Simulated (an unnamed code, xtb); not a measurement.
**Two isomers of C3H5GeNO**

Structure X is `C=C(C#N)[O][GeH3]`, a singlet and structure Y is `[GeH3][c]1ccno1`, a singlet. Both are isolated molecules in the gas phase, relaxed with r2SCAN-D4/def2-SVP; each stands in its lowest conformer found.

**Question.** Estimate which is lower in electronic energy at CCSD(T)/def2-SVP + ΔMP2/def2-TZVPP, and by roughly how much.

**Answer.** The CCSD(T)/def2-SVP + ΔMP2/def2-TZVPP calculation puts structure X lower, by 0.916 eV.

Level by level:

| level | geometry | E(Y) − E(X) (eV) | departure from the last row (eV) | job, with rough time for the two |
| --- | --- | --- | --- | --- |
| GFN2-xTB | GFN2-xTB | +0.113 | −0.804 | optimisation |
| HF/STO-3G | GFN2-xTB | −0.698 | −1.615 | single point, 0.62 s |
| r2SCAN-D4/def2-SVP//GFN2-xTB | GFN2-xTB | +0.553 | −0.363 | single point, 5.6 s |
| r2SCAN-D4/def2-SVP | r2SCAN-D4/def2-SVP | +0.552 | −0.365 | optimisation, 98 s |
| HF/def2-SVP | r2SCAN-D4/def2-SVP | +1.380 | +0.464 | part of the CCSD(T) run |
| MP2/def2-SVP | r2SCAN-D4/def2-SVP | +0.952 | +0.036 | part of the CCSD(T) run |
| CCSD(T)/def2-SVP | r2SCAN-D4/def2-SVP | +0.976 | +0.059 | single point |
| CCSD(T)/def2-SVP + ΔMP2/def2-TZVPP | r2SCAN-D4/def2-SVP | +0.916 |  | single point, 92 s |

As drawn, Y has 1 C–Ge, 2 C∷C, 1 C∷N, 1 N∷O, 1 C∷O in place of 1 C=C, 1 C–C, 1 C≡N, 1 C–O, 1 Ge–O (∷ is an aromatic bond). Structure X has no ring, Y a 5-membered ring (with an aromatic ring).

HF/STO-3G puts the two in the other order. The largest departure from CCSD(T)/def2-SVP + ΔMP2/def2-TZVPP is that of HF/STO-3G, 1.615 eV. The last row adds to CCSD(T) the change of the MP2 difference between the two basis sets, here −0.059 eV.

With thermal terms from frequencies at re-optimised GFN2-xTB minima (ideal gas, soft modes damped towards free rotors, one conformer each, 298.15 K, 1 atm): on the last row, ΔE + ΔZPE = +1.011, ΔH = +0.975, ΔG = +1.057 eV.

The correlated steps freeze 14 core orbitals; the filled d shell of Ge is correlated, in a basis made for valence electrons. Codes used: unnamed code, xtb 6.7.1; the last row on 2 threads of Arm Neoverse V1 on a shared host.
